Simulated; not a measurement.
All-electron atom: Zn4+ in [Ar] 3d8. Method: non-relativistic Kohn-Sham, HCTH/407, spin-polarised, spherical densities, point nucleus; open shells are filled with parallel spins first; computed with a radial shooting solver on a logarithmic mesh with Libxc functionals.

Unscreened Slater integrals over Kohn-Sham orbitals (hartree). They are taken over the spin-up orbitals. Empty in this configuration: 4s.

| integral | value |
|---|---|
| F0(3d,3d) | 1.2117 |
| F2(3d,3d) | 0.57343 |
| F4(3d,3d) | 0.35932 |
| F0(3d,3p) | 1.2466 |
| F2(3d,3p) | 0.59703 |
| G1(3d,3p) | 0.73028 |
| G3(3d,3p) | 0.44881 |
| F0(3d,3s) | 1.2605 |
| G2(3d,3s) | 0.55458 |
| F0(3d,4s) | 0.60300 |
| G2(3d,4s) | 0.062117 |
| F0(3p,3p) | 1.2938 |
| F2(3p,3p) | 0.64911 |
| F0(3p,3s) | 1.3079 |
| G1(3p,3s) | 0.86619 |
| F0(3p,4s) | 0.60895 |
| G1(3p,4s) | 0.045498 |
| F0(3s,3s) | 1.3237 |
| F0(3s,4s) | 0.61050 |
| G0(3s,4s) | 0.033466 |
| F0(4s,4s) | 0.48001 |

Derived for the open shells (J is the average intra-shell exchange parameter used in DFT+U). 3d: Racah B = F2/49 - 5 F4/441 = 0.007629 hartree, C = 35 F4/441 = 0.02852 hartree, C/B = 3.74, F4/F2 = 0.627, J = (F2 + F4)/14 = 0.06663 hartree.

Timing: the calculation behind this took 0.15 s of wall time on one thread (processor not recorded).
